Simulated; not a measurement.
## Molecular dynamics of ClF4GeH

The input (input.yaml):

```yaml
crystal:
  periodic: [false, false, false]
  atoms:
    - { symbol: Ge, position_ang: [-0.241391, -0.019079, -0.028639] }
    - { symbol: F, position_ang: [-0.007526, 0.114542, 1.860872] }
    - { symbol: F, position_ang: [1.46329, -0.08502, -0.172694] }
    - { symbol: F, position_ang: [-0.604183, 1.492232, -0.729468] }
    - { symbol: F, position_ang: [-0.641592, -1.44105, -0.887596] }
    - { symbol: Cl, position_ang: [-2.399259, -0.113123, 1.054722] }
    - { symbol: H, position_ang: [-1.158739, 0.051498, 1.964203] }
basis:
  gaussian: { orbitals: def2-SVP }
hamiltonian:
  xc: pbe0
md:
  timestep: 0.5
  n_steps: 200
  ensemble: nve
  temperature: 100.0
  initial_velocities: maxwell_boltzmann
  seed: 10427
```

Command:

```bash
$ dft run input.yaml --threads 2 --pin off --max-ram 3072MiB --backend cpu --events-out ev --progress --plain --runs-dir out
```

It starts at the highest image of a converged band, a first-order saddle point between two minima.

Output, in part (one step line in 3, the closing report, with atoms numbered from 0):

```
md step     0: t =     0.00 fs  T =   100.0 K  F+E_penalty+E_count = -79886.53218729 eV  E_kin = 0.064630 eV  conserved = -79886.46755729 eV  (26 SCF iters)
md step     3: t =     1.50 fs  T =    97.1 K  F+E_penalty+E_count = -79886.53031293 eV  E_kin = 0.062755 eV  conserved = -79886.46755769 eV  (26 SCF iters)
md step     6: t =     3.00 fs  T =    88.7 K  F+E_penalty+E_count = -79886.52486886 eV  E_kin = 0.057321 eV  conserved = -79886.46754742 eV  (25 SCF iters)
md step     9: t =     4.50 fs  T =    77.2 K  F+E_penalty+E_count = -79886.51742208 eV  E_kin = 0.049892 eV  conserved = -79886.46752965 eV  (25 SCF iters)
md step    12: t =     6.00 fs  T =    66.4 K  F+E_penalty+E_count = -79886.51044678 eV  E_kin = 0.042931 eV  conserved = -79886.46751562 eV  (24 SCF iters)
md step    15: t =     7.50 fs  T =    59.3 K  F+E_penalty+E_count = -79886.50585638 eV  E_kin = 0.038342 eV  conserved = -79886.46751440 eV  (24 SCF iters)
md step    18: t =     9.00 fs  T =    56.3 K  F+E_penalty+E_count = -79886.50388134 eV  E_kin = 0.036360 eV  conserved = -79886.46752127 eV  (25 SCF iters)
md step    21: t =    10.50 fs  T =    55.9 K  F+E_penalty+E_count = -79886.50364552 eV  E_kin = 0.036121 eV  conserved = -79886.46752481 eV  (25 SCF iters)
md step    24: t =    12.00 fs  T =    57.3 K  F+E_penalty+E_count = -79886.50457408 eV  E_kin = 0.037052 eV  conserved = -79886.46752227 eV  (25 SCF iters)
md step    27: t =    13.50 fs  T =    60.7 K  F+E_penalty+E_count = -79886.50677103 eV  E_kin = 0.039249 eV  conserved = -79886.46752205 eV  (25 SCF iters)
md step    30: t =    15.00 fs  T =    65.9 K  F+E_penalty+E_count = -79886.51013890 eV  E_kin = 0.042608 eV  conserved = -79886.46753086 eV  (31 SCF iters)
md step    33: t =    16.50 fs  T =    71.0 K  F+E_penalty+E_count = -79886.51345143 eV  E_kin = 0.045902 eV  conserved = -79886.46754961 eV  (31 SCF iters)
md step    36: t =    18.00 fs  T =    72.5 K  F+E_penalty+E_count = -79886.51443828 eV  E_kin = 0.046870 eV  conserved = -79886.46756792 eV  (31 SCF iters)
md step    39: t =    19.50 fs  T =    67.8 K  F+E_penalty+E_count = -79886.51135733 eV  E_kin = 0.043793 eV  conserved = -79886.46756464 eV  (31 SCF iters)
md step    42: t =    21.00 fs  T =    59.1 K  F+E_penalty+E_count = -79886.50570852 eV  E_kin = 0.038183 eV  conserved = -79886.46752510 eV  (31 SCF iters)
md step    45: t =    22.50 fs  T =    55.6 K  F+E_penalty+E_count = -79886.50338932 eV  E_kin = 0.035906 eV  conserved = -79886.46748297 eV  (25 SCF iters)
md step    48: t =    24.00 fs  T =    65.5 K  F+E_penalty+E_count = -79886.50983816 eV  E_kin = 0.042336 eV  conserved = -79886.46750191 eV  (25 SCF iters)
md step    51: t =    25.50 fs  T =    85.0 K  F+E_penalty+E_count = -79886.52247896 eV  E_kin = 0.054911 eV  conserved = -79886.46756765 eV  (25 SCF iters)
md step    54: t =    27.00 fs  T =   101.2 K  F+E_penalty+E_count = -79886.53297906 eV  E_kin = 0.065388 eV  conserved = -79886.46759081 eV  (25 SCF iters)
md step    57: t =    28.50 fs  T =   109.5 K  F+E_penalty+E_count = -79886.53833755 eV  E_kin = 0.070796 eV  conserved = -79886.46754114 eV  (25 SCF iters)
md step    60: t =    30.00 fs  T =   120.0 K  F+E_penalty+E_count = -79886.54500856 eV  E_kin = 0.077534 eV  conserved = -79886.46747497 eV  (25 SCF iters)
md step    63: t =    31.50 fs  T =   145.7 K  F+E_penalty+E_count = -79886.56160498 eV  E_kin = 0.094136 eV  conserved = -79886.46746903 eV  (25 SCF iters)
md step    66: t =    33.00 fs  T =   187.4 K  F+E_penalty+E_count = -79886.58869457 eV  E_kin = 0.121139 eV  conserved = -79886.46755602 eV  (31 SCF iters)
md step    69: t =    34.50 fs  T =   228.6 K  F+E_penalty+E_count = -79886.61539512 eV  E_kin = 0.147742 eV  conserved = -79886.46765285 eV  (31 SCF iters)
md step    72: t =    36.00 fs  T =   254.0 K  F+E_penalty+E_count = -79886.63176227 eV  E_kin = 0.164183 eV  conserved = -79886.46757879 eV  (31 SCF iters)
md step    75: t =    37.50 fs  T =   281.1 K  F+E_penalty+E_count = -79886.64908103 eV  E_kin = 0.181649 eV  conserved = -79886.46743229 eV  (25 SCF iters)
md step    78: t =    39.00 fs  T =   335.3 K  F+E_penalty+E_count = -79886.68427443 eV  E_kin = 0.216719 eV  conserved = -79886.46755568 eV  (25 SCF iters)
md step    81: t =    40.50 fs  T =   394.9 K  F+E_penalty+E_count = -79886.72294640 eV  E_kin = 0.255231 eV  conserved = -79886.46771550 eV  (28 SCF iters)
md step    84: t =    42.00 fs  T =   430.4 K  F+E_penalty+E_count = -79886.74578752 eV  E_kin = 0.278171 eV  conserved = -79886.46761621 eV  (31 SCF iters)
md step    87: t =    43.50 fs  T =   458.9 K  F+E_penalty+E_count = -79886.76403602 eV  E_kin = 0.296568 eV  conserved = -79886.46746774 eV  (25 SCF iters)
md step    90: t =    45.00 fs  T =   508.4 K  F+E_penalty+E_count = -79886.79612142 eV  E_kin = 0.328598 eV  conserved = -79886.46752382 eV  (31 SCF iters)
md step    93: t =    46.50 fs  T =   568.0 K  F+E_penalty+E_count = -79886.83486178 eV  E_kin = 0.367131 eV  conserved = -79886.46773116 eV  (31 SCF iters)
md step    96: t =    48.00 fs  T =   602.0 K  F+E_penalty+E_count = -79886.85677600 eV  E_kin = 0.389091 eV  conserved = -79886.46768475 eV  (31 SCF iters)
md step    99: t =    49.50 fs  T =   622.9 K  F+E_penalty+E_count = -79886.86998866 eV  E_kin = 0.402568 eV  conserved = -79886.46742104 eV  (31 SCF iters)
md step   102: t =    51.00 fs  T =   673.9 K  F+E_penalty+E_count = -79886.90313909 eV  E_kin = 0.435538 eV  conserved = -79886.46760126 eV  (30 SCF iters)
md step   105: t =    52.50 fs  T =   725.9 K  F+E_penalty+E_count = -79886.93695164 eV  E_kin = 0.469165 eV  conserved = -79886.46778643 eV  (31 SCF iters)
md step   108: t =    54.00 fs  T =   746.4 K  F+E_penalty+E_count = -79886.94997943 eV  E_kin = 0.482388 eV  conserved = -79886.46759189 eV  (31 SCF iters)
md step   111: t =    55.50 fs  T =   771.3 K  F+E_penalty+E_count = -79886.96592189 eV  E_kin = 0.498475 eV  conserved = -79886.46744640 eV  (24 SCF iters)
md step   114: t =    57.00 fs  T =   827.9 K  F+E_penalty+E_count = -79887.00271568 eV  E_kin = 0.535092 eV  conserved = -79886.46762338 eV  (31 SCF iters)
md step   117: t =    58.50 fs  T =   883.0 K  F+E_penalty+E_count = -79887.03848689 eV  E_kin = 0.570673 eV  conserved = -79886.46781377 eV  (31 SCF iters)
md step   120: t =    60.00 fs  T =   904.2 K  F+E_penalty+E_count = -79887.05194812 eV  E_kin = 0.584370 eV  conserved = -79886.46757858 eV  (31 SCF iters)
md step   123: t =    61.50 fs  T =   931.2 K  F+E_penalty+E_count = -79887.06930564 eV  E_kin = 0.601842 eV  conserved = -79886.46746399 eV  (31 SCF iters)
md step   126: t =    63.00 fs  T =   981.6 K  F+E_penalty+E_count = -79887.10216749 eV  E_kin = 0.634390 eV  conserved = -79886.46777773 eV  (31 SCF iters)
md step   129: t =    64.50 fs  T =  1004.1 K  F+E_penalty+E_count = -79887.11670516 eV  E_kin = 0.648957 eV  conserved = -79886.46774795 eV  (31 SCF iters)
md step   132: t =    66.00 fs  T =  1001.6 K  F+E_penalty+E_count = -79887.11482508 eV  E_kin = 0.647323 eV  conserved = -79886.46750170 eV  (31 SCF iters)
md step   135: t =    67.50 fs  T =  1018.5 K  F+E_penalty+E_count = -79887.12575435 eV  E_kin = 0.658225 eV  conserved = -79886.46752926 eV  (31 SCF iters)
md step   138: t =    69.00 fs  T =  1049.3 K  F+E_penalty+E_count = -79887.14597710 eV  E_kin = 0.678191 eV  conserved = -79886.46778641 eV  (31 SCF iters)
md step   141: t =    70.50 fs  T =  1048.7 K  F+E_penalty+E_count = -79887.14551754 eV  E_kin = 0.677777 eV  conserved = -79886.46774084 eV  (31 SCF iters)
md step   144: t =    72.00 fs  T =  1027.8 K  F+E_penalty+E_count = -79887.13170397 eV  E_kin = 0.664278 eV  conserved = -79886.46742643 eV  (24 SCF iters)
md step   147: t =    73.50 fs  T =  1037.9 K  F+E_penalty+E_count = -79887.13843018 eV  E_kin = 0.670805 eV  conserved = -79886.46762475 eV  (25 SCF iters)
md step   150: t =    75.00 fs  T =  1047.8 K  F+E_penalty+E_count = -79887.14502726 eV  E_kin = 0.677224 eV  conserved = -79886.46780280 eV  (32 SCF iters)
md step   153: t =    76.50 fs  T =  1025.2 K  F+E_penalty+E_count = -79887.13016449 eV  E_kin = 0.662600 eV  conserved = -79886.46756431 eV  (25 SCF iters)
md step   156: t =    78.00 fs  T =  1010.3 K  F+E_penalty+E_count = -79887.12037667 eV  E_kin = 0.652940 eV  conserved = -79886.46743706 eV  (24 SCF iters)
md step   159: t =    79.50 fs  T =  1026.6 K  F+E_penalty+E_count = -79887.13114850 eV  E_kin = 0.663502 eV  conserved = -79886.46764695 eV  (25 SCF iters)
md step   162: t =    81.00 fs  T =  1035.8 K  F+E_penalty+E_count = -79887.13721416 eV  E_kin = 0.669417 eV  conserved = -79886.46779698 eV  (32 SCF iters)
md step   165: t =    82.50 fs  T =  1015.2 K  F+E_penalty+E_count = -79887.12364307 eV  E_kin = 0.656142 eV  conserved = -79886.46750065 eV  (24 SCF iters)
md step   168: t =    84.00 fs  T =  1015.7 K  F+E_penalty+E_count = -79887.12390465 eV  E_kin = 0.656431 eV  conserved = -79886.46747341 eV  (24 SCF iters)
md step   171: t =    85.50 fs  T =  1041.1 K  F+E_penalty+E_count = -79887.14066530 eV  E_kin = 0.672869 eV  conserved = -79886.46779583 eV  (32 SCF iters)
md step   174: t =    87.00 fs  T =  1036.9 K  F+E_penalty+E_count = -79887.13786267 eV  E_kin = 0.670174 eV  conserved = -79886.46768821 eV  (24 SCF iters)
md step   177: t =    88.50 fs  T =  1017.7 K  F+E_penalty+E_count = -79887.12519329 eV  E_kin = 0.657734 eV  conserved = -79886.46745897 eV  (26 SCF iters)
md step   180: t =    90.00 fs  T =  1024.6 K  F+E_penalty+E_count = -79887.12975326 eV  E_kin = 0.662197 eV  conserved = -79886.46755615 eV  (24 SCF iters)
md step   183: t =    91.50 fs  T =  1039.6 K  F+E_penalty+E_count = -79887.13967632 eV  E_kin = 0.671868 eV  conserved = -79886.46780789 eV  (32 SCF iters)
md step   186: t =    93.00 fs  T =  1020.1 K  F+E_penalty+E_count = -79887.12695158 eV  E_kin = 0.659301 eV  conserved = -79886.46765018 eV  (32 SCF iters)
md step   189: t =    94.50 fs  T =   995.4 K  F+E_penalty+E_count = -79887.11071792 eV  E_kin = 0.643320 eV  conserved = -79886.46739777 eV  (25 SCF iters)
md step   192: t =    96.00 fs  T =  1006.0 K  F+E_penalty+E_count = -79887.11789170 eV  E_kin = 0.650205 eV  conserved = -79886.46768682 eV  (24 SCF iters)
md step   195: t =    97.50 fs  T =  1005.7 K  F+E_penalty+E_count = -79887.11772710 eV  E_kin = 0.649969 eV  conserved = -79886.46775809 eV  (32 SCF iters)
md step   198: t =    99.00 fs  T =   978.4 K  F+E_penalty+E_count = -79887.09985044 eV  E_kin = 0.632361 eV  conserved = -79886.46748924 eV  (25 SCF iters)
md step   200: t =   100.00 fs  T =   969.1 K  F+E_penalty+E_count = -79887.09374847 eV  E_kin = 0.626335 eV  conserved = -79886.46741353 eV  (27 SCF iters)
Total energy: -79887.09377284 eV, -2935.7965467348 hartree
Atom 0 at     0.122845     0.000162     0.010736 Å, force    -0.155300     0.178736    -1.618600 eV/Å
Atom 1 at     0.054348     0.063119     1.676680 Å, force     0.396724    -0.035559     1.119640 eV/Å
Atom 2 at     1.698248    -0.043157    -0.671982 Å, force    -0.433550    -0.107639     0.557672 eV/Å
Atom 3 at    -0.658691     1.349318    -0.639508 Å, force     0.071880     0.638027    -0.042556 eV/Å
Atom 4 at    -0.812664    -1.272570    -0.587051 Å, force     0.195675    -0.697132    -0.062886 eV/Å
Atom 5 at    -3.128979    -0.162424     1.118281 Å, force    -0.063361     0.217518     1.087773 eV/Å
Atom 6 at    -3.082911     0.097306     2.413694 Å, force    -0.012067    -0.193951    -1.041043 eV/Å
Dipole moment:     0.018844     0.004817     0.444591 e Å
```

The run went to its last step. The conserved energy stayed within 0.04 meV per atom of its start (net change 0.02 meV per atom), so the integration is sound. The kinetic energy rose, since the run started high on the potential surface and went downhill. It ends in pieces (ClH + F4Ge), so much of that is their flight and rotation, not heat. A run of 0.1 ps of so small a system gives no equilibrium averages. The orbitals stay closed-shell, which can raise the energy where a bond breaks towards radicals; this wasn't checked here.

Between its relaxed ends the band would form Ge1–Cl6, F2–H7 and break Ge1–F2, Cl6–H7. These pairs go: Ge1–Cl6 2.42 → 3.44 Å, F2–H7 1.16 → 3.22 Å, Ge1–F2 1.91 → 1.67 Å, Cl6–H7 1.55 → 1.32 Å. In the last frame they stand as before the step (other bonds may differ from the relaxed reactants and products). It ends as ClH + F4Ge. Pairs count as bonded within 1.25 times the sum of covalent radii (0.12 Å more for H–H).

Last frame:

```xyz
7
Properties=species:S:1:pos:R:3
Ge 0.123 0.000 0.011
F 0.054 0.063 1.677
F 1.698 -0.043 -0.672
F -0.659 1.349 -0.639
F -0.813 -1.273 -0.587
Cl -3.129 -0.162 1.118
H -3.083 0.097 2.414
```

The run took 15 min on 2 threads of Intel(R) Xeon(R) Platinum 8175M CPU @ 2.50GHz (Skylake/Cascade Lake), with other jobs on the host, peak memory 0.3 GiB.
